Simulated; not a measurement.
Fm C, configuration 1s1. All-electron calculation, Dirac Kohn-Sham, PBE, spin-unpolarised, spherical densities, point nucleus. Program: a radial shooting solver on a logarithmic mesh with Libxc functionals. Some entries of the table are withheld. Estimate them.

orbital  occ.  eigenvalue (eV)  <1/r> (bohr^-1)
1s1/2       1        -160572.9            146.2
2s1/2       0              (1)            39.68
2p1/2       0              (2)            39.57
2p3/2       0              (3)            26.71

Answer. 
(1) 2s1/2 eigenvalue (eV): -41609.71
(2) 2p1/2 eigenvalue (eV): -41500.12
(3) 2p3/2 eigenvalue (eV): -34699.67

The calculation behind this took 0.03 s on one thread (processor not recorded).
